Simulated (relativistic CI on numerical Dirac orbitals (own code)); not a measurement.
Level scheme of Np⁷⁰⁺

These numbers are calculated, not measured: Dirac-Coulomb-Breit CI, KLI orbitals optimised for each configuration, QED by a radiative potential, unscaled Slater integrals (own radial code, finite nucleus).

CI space (outside the closed core [Ne]): 3s2.3p6.3d5, 3s2.3p5.3d6, 3s2.3p4.3d7, 3s.3p6.3d6, 3p6.3d7, 3s.3p5.3d7, 3s2.3p6.3d4.4s, 3s2.3p6.3d4.4p, 3s2.3p4.3d6.4s, 3s2.3p6.3d4.4d, 3s2.3p4.3d6.4p, 3s2.3p5.3d5.4s, 3s2.3p6.3d4.4f, 3s2.3p5.3d5.4p, 3s.3p5.3d6.4s, 3s2.3p6.3d3.4s2, 3s.3p5.3d6.4p, 3s2.3p6.3d3.4s.4p, 3s.3p6.3d5.4s, 3s2.3p5.3d4.4s2. Levels of other configurations are missing.

The lowest level is 3s2.3p6.3d5 2D_5/2, with 28 % of that term; Hund's rules for 3s2.3p6.3d5 give 6S with J = 5/2, of which the calculation keeps J, while another term leads.

```
No.  Configuration  Term     J   E (eV)    %  Next component (%)  Landé g
  1    3s2.3p6.3d5    2D   5/2    0.000   28               22 4P    1.215
  2    3s2.3p6.3d5    6S   5/2  192.755   29               24 4P    1.303
  3    3s2.3p6.3d5    4G   7/2  207.102   29               27 2F    1.154
  4    3s2.3p6.3d5    2H  11/2  207.597   47               27 4G    1.079
  5    3s2.3p6.3d5    4D   3/2  210.673   36               26 4P    1.097
  6    3s2.3p6.3d5    2G   9/2  216.698   37               23 4F    1.116
  7    3s2.3p6.3d5    2D   5/2  222.848   41               22 2F    1.112
  8    3s2.3p6.3d5    2F   7/2  228.338   39               37 2G    1.051
  9    3s2.3p6.3d5    2S   1/2  230.780   37               32 4P    1.695
 10    3s2.3p6.3d5    2D   3/2  255.420   67               15 4F    0.805
 11    3s2.3p6.3d5    6S   5/2  398.189   40               26 4G    1.329
 12    3s2.3p6.3d5    4G  11/2  409.523   51               48 2I    1.084
 13    3s2.3p6.3d5    4D   7/2  410.332   52               43 4G    1.200
 14    3s2.3p6.3d5    4G   9/2  412.649   66               34 2G    1.132
 15    3s2.3p6.3d5    2I  13/2  415.274  100                        1.057
 16    3s2.3p6.3d5    4D   1/2  421.645   79               19 2S    0.392
 17    3s2.3p6.3d5    4P   3/2  422.507   54               36 4F    1.145
 18    3s2.3p6.3d5    2F   5/2  423.416   42               34 4D    1.016
 19    3s2.3p6.3d5    2H   9/2  429.801   54               46 4F    1.086
 20    3s2.3p6.3d5    2G   7/2  433.209   61               35 2F    0.970
 21    3s2.3p6.3d5    2D   3/2  436.454   81               18 4D    0.855
 22    3s2.3p6.3d5    4F   5/2  437.353   66               26 2D    1.042
 23    3s2.3p6.3d5    2G   7/2  445.483   49               31 2F    1.016
 24    3s2.3p6.3d5    4P   1/2  446.181   51               45 2P    1.724
 25    3s2.3p6.3d5    2G   9/2  457.835   82               10 4F    1.097
 26    3s2.3p6.3d5    2P   3/2  479.527   74               23 2D    1.166
 27    3s2.3p6.3d5    2D   5/2  485.924   83                9 2F    1.164
 28    3s2.3p6.3d5    4P   5/2  618.373   32               24 2F    1.254
 29    3s2.3p5.3d6   4G°  11/2  624.398   44              26 6F°    1.244
 30    3s2.3p6.3d5    2F   7/2  631.019   28               24 4G    1.163
```

Energies count from the lowest computed level; ° marks odd parity.

The mean weight of the leading LS term, summed over parents, in these 30 levels is 53 %, and that of the leading jj configuration (from the same eigenvectors) 99 %, so the LS labels are nominal.

At this charge energies of transitions that change n are usually good to better than 1 %, and those within a shell (Δn = 0) to a few per cent.

LS names give the leading component of a level, which can be under half, so a name can repeat, a term be missing and a line seem to break the LS rules.

The run behind this took 11 s (wall time) on one thread (processor not recorded).
